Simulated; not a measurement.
H4Al2F2O4, singlet, at a GFN2-xTB geometry (such geometries of metal compounds can be far from the true shape); WB97X/STO-3G.

Starting point, a job that works:

The input:
Input:
```yaml
crystal:
  periodic: [false, false, false]
  atoms:
    - {symbol: Al, position_ang: [1.35802016, 0.01634405, -0.02034823]}
    - {symbol: Al, position_ang: [-1.35802016, -0.01634405, 0.02034823]}
    - {symbol: F, position_ang: [-0.01434739, 1.19837546, 0.00502590]}
    - {symbol: O, position_ang: [2.07830970, 0.01884421, 1.43971609]}
    - {symbol: H, position_ang: [2.36678436, 0.01854016, 2.33571943]}
    - {symbol: O, position_ang: [2.09992097, 0.03132440, -1.47436273]}
    - {symbol: H, position_ang: [2.17978210, 0.03621964, -2.41360397]}
    - {symbol: F, position_ang: [0.01434739, -1.19837546, -0.00502590]}
    - {symbol: O, position_ang: [-2.09992097, -0.03132440, 1.47436273]}
    - {symbol: H, position_ang: [-2.17978210, -0.03621964, 2.41360397]}
    - {symbol: O, position_ang: [-2.07830970, -0.01884421, -1.43971609]}
    - {symbol: H, position_ang: [-2.36678436, -0.01854016, -2.33571943]}
basis:
  gaussian:
    orbitals: STO-3G
hamiltonian:
  xc: {name: wB97X}
```

It converges to -975.02490 Eh.

Edit:
```diff
   xc: {name: wB97X}
+scf:
+  occupations: {method: fixed}
```

What happens when this is run?

A plane-wave key was typed in a Gaussian-basis run. The program stops before any SCF cycle: `Error: invalid value for 'basis.gaussian': such a run doesn't read scf.occupations; remove what it names`.

Edit:
```diff
 crystal:
-  periodic: [false, false, false]
   atoms:
```

Predict the outcome of the edited job.

periodic was left out. The program stops before any SCF cycle: `Error: YAML parse error: error: line 2 column 3: crystal: missing field 'lattice' (a structure is typed as 'lattice' and 'atoms', a molecule's as 'atoms' in Å alone, or read from a run's directory, 'checkpoint')`.

Edit:
Input:
```diff
 hamiltonian:
-  xc: {name: wB97X}
+  xc: {name: wB997X}
```

Predict the outcome of the edited job.

The functional is misspelt as wB997X. The program stops before any SCF cycle: `Error: YAML parse error: error: line 20 column 7: hamiltonian.xc: no functional is named "wB997X"; the names, which are not case-sensitive, are SVWN5, SPW92, PBE, PBE0, PBEsol, revPBE, revPBE0, RPBE, rPW86-PBE, HSE06, wPBEh, LC-wPBE, HISS, HF, BLYP, B3LYP, B3L`.

Edit:
```diff
   xc: {name: wB97X}
+accuracy: tight
```

What does the program do after this edit?

accuracy has a value that isn't offered. The program stops before any SCF cycle: `Error: YAML parse error: error: line 21 column 1: unknown variant 'tight', expected one of low, medium, high`.
